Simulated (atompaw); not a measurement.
Building the PAW (atompaw) potential for vanadium (PBE, scalar-relativistic).

* Element: V (Z = 23)
* Generator: atompaw 4.2.0.5
* Type: PAW
* Functional: PBE
* Relativity: scalar-relativistic
* Frozen core: [Ar]
* Valence charge: 5
* Reference configuration: 3d3 4s0 4p0 (charge +2)
* Partial waves: 4s (bound, empty): rc 2.45 bohr; 4s channel at 1.1 Ry: rc 2.45 bohr; 4p (bound, empty): rc 3.00 bohr; 4p channel at -0.4 Ry: rc 3.00 bohr; 3d (bound): rc 1.60 bohr; 3d channel at 0.2 Ry: rc 1.60 bohr
* Local potential: bessel scheme, radius 2.30 bohr
* Core correction: smooth core density matched at 2.20 bohr
* Augmentation charge: sinc compensation charge, radius 2.65 bohr; PAW radius 3.00 bohr; waves and projectors: modrrkj vanderbiltortho

Does this generation succeed?

No. atompaw 4.2.0.5 stopped with "atompaw: The overlap operator has at least one negative eigenvalue!": the overlap operator built from these waves and projectors is not positive definite.

Time and hardware: the atompaw run behind this lasted 1.9 s of wall time on one thread (processor not recorded).
